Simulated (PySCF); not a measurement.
Al(F)3(NH3) (AlF3H3N), SMILES N.[F][Al]([F])[F] (of its parts, which are bonded in the computed structure), neutral, multiplicity 1. Atoms are numbered in the order given.

```xyz
8

Al     0.0000     0.0000     0.2617
F      1.4234     0.8218     0.5618
F      0.0000    -1.6436     0.5618
F     -1.4234     0.8218     0.5618
N      0.0000     0.0000    -1.7489
H     -0.8295     0.4789    -2.1095
H      0.0000    -0.9579    -2.1095
H      0.8295     0.4789    -2.1095
```

Coordinates come from a B3LYP-D3(BJ)/def2-SVP optimisation.

Level of theory: B3LYP-D3(BJ)/def2-SVP (PySCF).

Frequencies are harmonic and unscaled.

Modes within 1.5 cm⁻¹ of each other (mostly degenerate sets) share a row, with their intensities summed.

```json
[
 {"mode": "1", "ν (cm⁻¹)": "128", "IR (km/mol)": "0.0", "Raman (Å⁴/amu)": "0.0", "depolarisation": "–", "moving atoms (share of kinetic energy)": "H 98 %"},
 {"mode": "2–3", "ν (cm⁻¹)": "136", "IR (km/mol)": "14.4", "Raman (Å⁴/amu)": "0.3", "depolarisation": "0.75", "moving atoms (share of kinetic energy)": "F 51 %, N 24 %, H 21 %"},
 {"mode": "4–5", "ν (cm⁻¹)": "239", "IR (km/mol)": "31.4", "Raman (Å⁴/amu)": "1.0", "depolarisation": "0.75", "moving atoms (share of kinetic energy)": "F 81 %, Al 15 %"},
 {"mode": "6", "ν (cm⁻¹)": "292", "IR (km/mol)": "109.1", "Raman (Å⁴/amu)": "0.3", "depolarisation": "0.69", "moving atoms (share of kinetic energy)": "F 47 %, N 26 %, Al 21 %"},
 {"mode": "7", "ν (cm⁻¹)": "494", "IR (km/mol)": "58.9", "Raman (Å⁴/amu)": "1.5", "depolarisation": "0.04", "moving atoms (share of kinetic energy)": "Al 42 %, N 40 %, H 11 %"},
 {"mode": "8–9", "ν (cm⁻¹)": "640", "IR (km/mol)": "54.7", "Raman (Å⁴/amu)": "1.8", "depolarisation": "0.75", "moving atoms (share of kinetic energy)": "H 73 %, N 18 %, F 9 %"},
 {"mode": "10", "ν (cm⁻¹)": "688", "IR (km/mol)": "42.5", "Raman (Å⁴/amu)": "2.7", "depolarisation": "0.01", "moving atoms (share of kinetic energy)": "F 89 %, Al 11 %"},
 {"mode": "11–12", "ν (cm⁻¹)": "927", "IR (km/mol)": "349.9", "Raman (Å⁴/amu)": "0.3", "depolarisation": "0.75", "moving atoms (share of kinetic energy)": "Al 53 %, F 44 %"},
 {"mode": "13", "ν (cm⁻¹)": "1217", "IR (km/mol)": "211.3", "Raman (Å⁴/amu)": "0.3", "depolarisation": "0.43", "moving atoms (share of kinetic energy)": "H 82 %, N 18 %"},
 {"mode": "14–15", "ν (cm⁻¹)": "1618", "IR (km/mol)": "53.3", "Raman (Å⁴/amu)": "13.4", "depolarisation": "0.75", "moving atoms (share of kinetic energy)": "H 95 %"},
 {"mode": "16", "ν (cm⁻¹)": "3452", "IR (km/mol)": "23.4", "Raman (Å⁴/amu)": "78.9", "depolarisation": "0.01", "moving atoms (share of kinetic energy)": "H 98 %"},
 {"mode": "17–18", "ν (cm⁻¹)": "3570", "IR (km/mol)": "138.2", "Raman (Å⁴/amu)": "72.0", "depolarisation": "0.75", "moving atoms (share of kinetic energy)": "H 92 %, N 8 %"}
]
```
